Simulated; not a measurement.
## Gd(NC)3 in a box, plane waves

DFT PBE+U, spin-orbit coupling, plane waves, PAW, molecule in a box. The geometry was relaxed with Gaussian bases (r2SCAN; Gd lcecp-1-SVP with ECP53, N def2-SVP, C def2-SVP).

```yaml
crystal:
  lattice:
    - [14.13, 0.0, 0.0]
    - [0.0, 14.93, 0.0]
    - [0.0, 0.0, 9.0]
  atoms:
    - { symbol: Gd, position: [0.43959236, 0.4999491, 0.5], spin: 7.0, spin_axis: [0.0, 0.0, 1.0] }
    - { symbol: "N", position: [0.59753079, 0.49994776, 0.5] }
    - { symbol: C, position: [0.68183015, 0.49994709, 0.5] }
    - { symbol: "N", position: [0.3606242, 0.6293992, 0.5] }
    - { symbol: C, position: [0.31847488, 0.69849364, 0.5] }
    - { symbol: "N", position: [0.36062137, 0.37049967, 0.5] }
    - { symbol: C, position: [0.31847134, 0.30140656, 0.5] }
basis:
  ecutwfc: 420
  ecutrho_ratio: 4
kpoints:
  mp_grid: { grid: [1, 1, 1] }
hamiltonian:
  xc: pbe
  hubbard: { sites: [{ species: Gd, l: f, u_eff: 5.0 }] }
scf:
  occupations: { method: gaussian, width: 0.01 }
output:
  forces: true
  eigenvalues: true
  populations: true
  hubbard: { sites: [{ species: Gd, l: f }] }
magnetization:
  noncollinear: true
  spin_orbit: true
```

Command:
```sh
dft run input.yaml --threads 2 --pin off --max-ram 5120MiB --backend cpu --events-out ev --progress --plain --runs-dir out
```
It took 65 s on 2 threads of AMD EPYC 9R45 96-Core Processor (Zen 5), with other jobs on the host, peak memory 3.3 GiB.

**Question.** How does the SCF go?

**Answer.** 
```
SCF iter   1: F=—  HF=-11250.485562 eV  |F-HF|=—  |Δ(HF+E_count)|=         —  Δρ=7.10e-2
preconditioner: auto → Resta (q_TF=auto, 1.462 Å⁻¹)  ε∞=1.3  [insulator: Δε(μ)=5.609 eV  Ē_g=8.500 eV  σ=0.010 eV  W_gap=1.00  n_s
spin=Noncollinear: Resta preconditioning applied to the charge; magnetization (m_x, m_y, m_z) channels mix plain (no charge-respon
SCF iter   2: F=—  HF=-11238.268120 eV  |F-HF|=—  |Δ(HF+E_count)|=    1.22e1  Δρ=1.55e-2
SCF iter   3: F=—  HF=-11240.155070 eV  |F-HF|=—  |Δ(HF+E_count)|=    1.89e0  Δρ=7.93e-3
...
SCF iter  12: F=—  HF=-11243.787828 eV  |F-HF|=—  |Δ(HF+E_count)|=   5.33e-5  Δρ=3.25e-5
SCF iter  13: F=—  HF=-11243.787860 eV  |F-HF|=—  |Δ(HF+E_count)|=   3.24e-5  Δρ=5.44e-6
SCF iter  14: F=—  HF=-11243.787867 eV  |F-HF|=—  |Δ(HF+E_count)|=   6.54e-6  Δρ=9.91e-6
SCF iter  15: F=—  HF=-11243.787866 eV  |F-HF|=—  |Δ(HF+E_count)|=   3.78e-7  Δρ=3.91e-6
SCF iter  16: F=-11243.787866 eV  HF=-11243.787866 eV  |F-HF|=2.10e-8  |Δ(HF+E_count)|=   2.75e-8  Δρ=1.32e-6
```

**Question.** Which levels lie next to the highest filled one (eV, counted from it)?

**Answer.** Filled: -1.84, -1.81, -1.75, -1.67, -0.12, -0.12, -0.04, -0.03, -0.02, 0.00. Empty: 2.55, 3.00, 3.07, 3.09, 3.12, 3.16, 3.27, 3.28.

**Question.** How is the f shell of Gd1 filled?

**Answer.** Natural occupations, full = 1; spinor: 0.00, 0.00, 0.00, 0.01, 0.01, 0.01, 0.01, 1.00, 1.00, 1.00, 1.00, 1.00, 1.00, 1.00; in all 7.04 e. Spin moment (0.00, 0.00, 6.90) μB, orbital moment (0.00, 0.00, 0.03) μB.

**Question.** What forces are left at this geometry, relaxed with Gaussian bases (eV/Å)?

**Answer.** 
```
Gd  -0.03  0.00  0.00
N   -0.14  0.00  0.00
C   -0.13  0.00  0.00
N    0.10 -0.16  0.00
C    0.06 -0.09  0.00
N    0.10  0.16  0.00
C    0.06  0.09  0.00
```

The open shells may stand above their lowest state.

The forces come from the other functional as well as from the basis.

No frequency check is given that shows the relaxed geometry to be a minimum. An lcecp potential fixes the number of 4f electrons, so in runs with it no electron can move into or out of that shell.
